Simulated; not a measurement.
Correlation energies from several functionals, in hartree. Species: N [He] 2s2 2p3; Sc3+ [Ar]. All-electron calculation, non-relativistic Kohn-Sham, PBE, spin-polarised, spherical densities, point nucleus. Program: a radial shooting solver on a logarithmic mesh with Libxc functionals. Every spin shell is full or empty, so the densities are truly spherical. Functionals are evaluated on that one density, not self-consistently.

[
 {"functional": "PW92", "N": "-0.42616", "Sc3+": "-1.5508"},
 {"functional": "Wigner", "N": "-0.26713", "Sc3+": "-0.95265"},
 {"functional": "PBE", "N": "-0.17861", "Sc3+": "-0.75398"},
 {"functional": "PBEsol", "N": "-0.21466", "Sc3+": "-0.87436"},
 {"functional": "LYP", "N": "-0.19242", "Sc3+": "-0.80267"},
 {"functional": "P86", "N": "-0.19573", "Sc3+": "-0.86087"},
 {"functional": "PW91", "N": "-0.19689", "Sc3+": "-0.82875"},
 {"functional": "AM05", "N": "-0.37988", "Sc3+": "-1.4128"},
 {"functional": "OP (B88)", "N": "-0.19313", "Sc3+": "-0.78428"},
 {"functional": "TPSS", "N": "-0.18346", "Sc3+": "-0.75842"},
 {"functional": "revTPSS", "N": "-0.19172", "Sc3+": "-0.77363"},
 {"functional": "r2SCAN", "N": "-0.18149", "Sc3+": "-0.74506"},
 {"functional": "Tao-Mo", "N": "-0.15232", "Sc3+": "-0.70002"}
]

Of two timed runs behind this, the shorter took 0.14 s of wall time and the longer 0.23 s, on one thread (processor not recorded).
